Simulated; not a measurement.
FH$_{3}$SeSi (`F[SiH2][SeH]`). Charge 0, multiplicity 1.

Z-matrix (Å, degrees):
```
Si
Se 1 2.258
F 1 1.598 2 112.3
H 1 1.479 2 110.7 3 -119.2
H 1 1.479 2 106.0 3 117.8
H 2 1.469 1 92.7 3 77.5
```

Q: What are the harmonic wavenumbers in cm⁻¹ at PBE0-D4/def2-TZVP (finite differences of forces, unscaled)? (Best estimate.)

A: The calculation gave: 187, 210, 410, 487, 707, 767, 867, 900, 937, 2254, 2269, 2444.

Q: Is this a minimum?

A: Yes, all 12 modes are real.

Q: Give the ideal-gas thermochemistry at 298.15 K and 1 bar (rigid rotor, harmonic oscillator; point group C1, symmetry number 1).

A: Zero-point energy 74.4 kJ/mol; H(298) − E = 89.6 kJ/mol; entropy 305.5 J/(mol·K), of which translation 169.5, rotation 107.3, vibration 28.8; G(298) − E = -1.5 kJ/mol.

Q: Rotational constants (cm⁻¹)?

A: 0.6219, 0.07796, 0.0723.

Wall times of runs on this molecule (6 atoms): PBE0-D4/def2-TZVP relaxation, 25 s; PBE0-D4/def2-TZVP vibrational analysis, 82 s. They ran on 2 threads (processor not recorded). The program was a development build.
